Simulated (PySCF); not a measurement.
The PySCF input:
```python
from pyscf import gto, scf, dft

mol = gto.M(
    atom='''
C     1.42045454   -0.07797504    0.80082338
C     0.62253858   -0.57672706   -0.33257488
O    -0.40465608    0.29361071   -0.75241760
C    -1.46210153    0.39205968    0.16817499
H     2.09719935   -0.73733592    1.30573689
H     1.43775174    0.97000712    1.02387976
H     1.25461016   -0.70377724   -1.22987282
H     0.20594725   -1.57534352   -0.09935914
H    -1.11764065    0.75992211    1.14103815
H    -2.17690498    1.09473276   -0.25503038
H    -1.94906388   -0.58123639    0.31440752
''',
    basis='pcseg-2',
    spin=1,
    verbose=4,
)

mf = dft.UKS(mol)
mf.xc = 'm062x'
mf = mf.density_fit(auxbasis='def2-universal-jkfit')
mf.kernel()
```

Question: What does this run give for the number of basis functions, HOMO energy, Mulliken (on the basis functions themselves) charges in atom order, dipole moment?

Answer: 
```
Item                                                                                                                                                               Result
------------------------------------------------------------------  -----------------------------------------------------------------------------------------------------
number of basis functions                                                                                                                                             218
HOMO energy                                                                                                                                                      -7.26 eV
Mulliken (on the basis functions themselves) charges in atom order  C1 -0.21, C2 0.25, O3 -0.45, C4 0.21, H5 0.07, H6 0.09, H7 0.03, H8 0.00, H9 0.00, H10 0.02, H11 0.00
dipole moment                                                                                                                                                      1.22 D
```

These values belong to the state on which the SCF converged, which isn't shown to be the lowest.
